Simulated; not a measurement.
Results of a calculation; reference values are marked as such.
Correlation energies from several functionals, in hartree. Species: Cu [Ar] 3d10 4s1; Os3+ [Xe] 4f14 5d5; Cm50+ [Kr] 4d10; Sc3+ [Ar]; Sr [Kr] 5s2. Code: a radial shooting solver on a logarithmic mesh with Libxc functionals. Model: non-relativistic Kohn-Sham, PBE, spin-polarised, spherical densities, point nucleus. Every spin shell is full or empty, so the densities are truly spherical. Functionals are evaluated on that one density, not self-consistently.

functional       Cu     Os3+    Cm50+      Sc3+       Sr
PW92        -2.5436  -7.6545  -5.8502   -1.5508  -3.4411
VWN5        -2.5558  -7.6869  -5.8696   -1.5581  -3.4562
PZ          -2.5387  -7.6538  -5.8696   -1.5478  -3.4395
Chachiyo    -2.5035  -7.5664  -5.8136   -1.5250  -3.3924
PBE         -1.3411  -4.4717  -2.9477  -0.75398  -1.8487
LYP         -1.3692  -3.9629  -2.6422  -0.80267  -1.8350
PW91        -1.4562  -4.8048  -3.2900  -0.82875  -2.0057
AM05        -2.3404  -7.2119  -5.4908   -1.4128  -3.1806
revTPSS     -1.3666  -4.5029  -2.9671  -0.77363  -1.8827
SCAN        -1.3645  -4.5040  -2.9341  -0.73755  -1.8560
r2SCAN      -1.3720  -4.5184  -2.9406  -0.74506  -1.8716
B95         -1.5987  -5.5514  -4.1444  -0.90609  -2.2314
Tao-Mo      -1.2775  -4.3685  -2.8702  -0.70002  -1.7687

Time and hardware: 5 timed runs behind this took 0.22 to 0.45 s of wall time each (median 0.31 s), on one thread (processor not recorded).
